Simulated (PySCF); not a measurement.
Ni(Cp)2 (C10H10Ni), SMILES [Ni+2].c1cc[cH-]c1.c1cc[cH-]c1 (of its parts, which are bonded in the computed structure), neutral, multiplicity 3. Atoms are numbered in the order given.

```xyz
21

Ni     0.0000     0.0000     0.0000
C      0.7124     0.9805     1.8619
C      1.1527    -0.3745     1.8619
C      0.0000    -1.2120     1.8619
C     -1.1527    -0.3745     1.8619
C     -0.7124     0.9805     1.8619
H      1.3524     1.8614     1.8505
H      2.1882    -0.7110     1.8505
H      0.0000    -2.3008     1.8505
H     -2.1882    -0.7110     1.8505
H     -1.3524     1.8614     1.8505
C      0.7124    -0.9805    -1.8619
C      1.1527     0.3745    -1.8619
C      0.0000     1.2120    -1.8619
C     -1.1527     0.3745    -1.8619
C     -0.7124    -0.9805    -1.8619
H      1.3524    -1.8614    -1.8505
H      2.1882     0.7110    -1.8505
H      0.0000     2.3008    -1.8505
H     -2.1882     0.7110    -1.8505
H     -1.3524    -1.8614    -1.8505
```
Charge 0, spin multiplicity 3.

The structure is a stationary point at B3LYP-D3(BJ)/def2-SVP. The spin state was assumed, not searched. The isomer is the one that the SMILES or the coordinates give; other isomers of the formula were not compared.

All values below come from TDA-PBE/def2-SVP (PySCF 2.14.0).

Vertical excitations; the highest root listed may be one member of a degenerate set. Gas-phase values at a fixed geometry.

Computed UV-visible absorptions:
| state | energy (eV) | λ (nm) | f | main pairs |
|---|---|---|---|---|
| root 1 | 2.05 | 606 | 0.000 | β HOMO→LUMO+1, β HOMO−1→LUMO (degenerate set) |
| root 2 | 2.05 | 606 | 0.000 | β HOMO→LUMO, β HOMO−1→LUMO+1 (degenerate set) |
| root 3 | 2.36 | 526 | 0.000 | β HOMO−2→LUMO, β HOMO−1→LUMO+1, β HOMO→LUMO (degenerate set) |
| root 4 | 2.36 | 526 | 0.000 | β HOMO−2→LUMO+1, β HOMO−1→LUMO, β HOMO→LUMO+1 (degenerate set) |
| root 5 | 2.79 | 444 | 0.000 | β HOMO−2→LUMO+1, β HOMO→LUMO+1, β HOMO−1→LUMO (degenerate set) |
| root 6 | 2.79 | 444 | 0.000 | β HOMO−2→LUMO, β HOMO→LUMO, β HOMO−1→LUMO+1 (degenerate set) |
Unrestricted roots are not spin-pure.
